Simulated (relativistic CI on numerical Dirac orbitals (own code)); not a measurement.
## Radial parameters of Fr⁸⁴⁺

Calculated at this level of theory: Dirac-Coulomb-Breit CI, separate exchange-only KLI orbitals for each configuration, model QED, unscaled Slater integrals (own radial code, finite nucleus).

Slater integrals F^k, G^k are unscaled and averaged over j, outside the closed core 1s2; ζ comes from projecting the Hamiltonian with its Breit term on Σ l·s of the shell.

- 2p: ζ(2p) = 1.7156e+07 cm⁻¹; <r>(2p) = 0.05341, <r^2>(2p) = 0.003502 (bohr units).
- 3p: ζ(3p) = 5.126e+06 cm⁻¹; <r>(3p) = 0.1362, <r^2>(3p) = 0.02162 (bohr units).
- 3d: ζ(3d) = 806920 cm⁻¹; <r>(3d) = 0.1196, <r^2>(3d) = 0.01642 (bohr units).

Averages of the first 10 configurations, taken without configuration mixing, which lowers the lowest level and can move excited configurations by several eV; other configurations of the list can lie among them:

| Configuration | Parity | States | Average energy above the lowest level (eV) |
| --- | --- | --- | --- |
| 2s | even | 2 | 0.1 |
| 2p | odd | 6 | 2386.1 |
| 3s | even | 2 | 16355.7 |
| 3p | odd | 6 | 17059.3 |
| 3d | even | 10 | 17539.3 |
| 4s | even | 2 | 21912.1 |
| 4p | odd | 6 | 22204.6 |
| 4d | even | 10 | 22406.4 |
| 4f | odd | 14 | 22478.2 |
| 5s | even | 2 | 24419.8 |

Timing: the calculation behind this took 1.3 s on one thread (processor not recorded).
